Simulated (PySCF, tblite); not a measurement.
Isomers of C3H8N2Si, one GFN2-xTB conformer each. Single-point energies are computed at PBE0/pcSseg-1 (PySCF, gas phase, no added dispersion term), electronic only.

Question: Rank them by PBE0/pcSseg-1 energy, lowest first (kJ/mol).
A. `[H]/[N:6]=[CH:5]\[SiH2:4]/[CH:3]=[N:2]/[CH3:1]` with N2–C3–Si4–C5 -100°, C3–Si4–C5–N6 -120°
B. `[SiH3]N1CCC=N1`

Answer: B (0.0), A (77.1).

As drawn, the lower has an N–N linkage, which the higher lacks; the higher has an N–H bond and an Si–C bond, which the lower lacks. GFN2-xTB itself gives, in the same order: 0.0, 247.0. Both levels put the same isomer lowest.

Question: Which frontier levels, dipoles and rotational constants go with these structures?

Answer: 
| SMILES | HOMO (eV, PBE0/pcSseg-1) | LUMO (eV) | dipole (D) | A, B, C (MHz) |
| --- | --- | --- | --- | --- |
| [SiH3]N1CCC=N1 | -5.89 | 0.52 | 2.12 | 7410, 2048, 1668 |
| [H]/N=C\[SiH2]/C=N/C | -6.84 | -1.16 | 2.46 | 7669, 1183, 1094 |

Question: What happens when harmonic zero-point energies from GFN2-xTB frequencies are added?

Answer: 
| SMILES | ZPE (kJ/mol) | electronic (kJ/mol) | with ZPE (kJ/mol) |
| --- | --- | --- | --- |
| [SiH3]N1CCC=N1 | 275.1 | 0.0 | 0.0 |
| [H]/N=C\[SiH2]/C=N/C | 270.3 | 77.1 | 72.4 |

The zero-point energies span 4.8 kJ/mol. The order is unchanged.

Wall times with 14 atoms in the input, where recorded: PBE0/pcSseg-1 NMR shielding in PySCF (2 runs), 14 s each. They ran on one thread of Arm Neoverse V1 (where recorded). Some hosts were shared, so the times are rough.
